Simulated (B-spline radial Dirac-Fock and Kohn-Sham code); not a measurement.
Core-level shifts of francium with charge state

The computed values come from a B-spline atomic structure program: Dirac-Fock (average of configuration) total-energy differences with a finite nucleus, the Breit interaction including its frequency dependence, and self-energy and vacuum-polarisation corrections. Each ion is free and in its tabulated ground configuration. Electron correlation is not included.

Reference: Fr⁶⁸⁺, [Ar] 3d1, with K 106717.9 eV, L1 24055.0 eV. Shifts from it, in eV (a dash: the subshell is empty, belongs to an open shell averaged over j, or its hole state is left out as unreliable):

```
  ion  configuration        K       L1
Fr⁶⁹⁺   [Ne] 3s2 3p6   +226.6   +216.1
Fr⁷⁰⁺   [Ne] 3s2 3p5        ?        ?
Fr⁷¹⁺   [Ne] 3s2 3p4   +719.6   +627.9
Fr⁷²⁺   [Ne] 3s2 3p3   +969.4   +836.0
Fr⁷³⁺   [Ne] 3s2 3p2  +1221.4  +1045.6
Fr⁷⁴⁺   [Ne] 3s2 3p1  +1475.5  +1256.8
Fr⁷⁵⁺       [Ne] 3s2  +1731.8  +1469.4
Fr⁷⁶⁺       [Ne] 3s1        –        –
Fr⁷⁷⁺   [He] 2s2 2p6  +2234.5  +1876.5
Fr⁷⁸⁺   [He] 2s2 2p5  +2835.6  +2257.1
```

Q: Give the missing shifts for Fr⁷⁰⁺.

A: K +472.0, L1 +421.2 (eV).
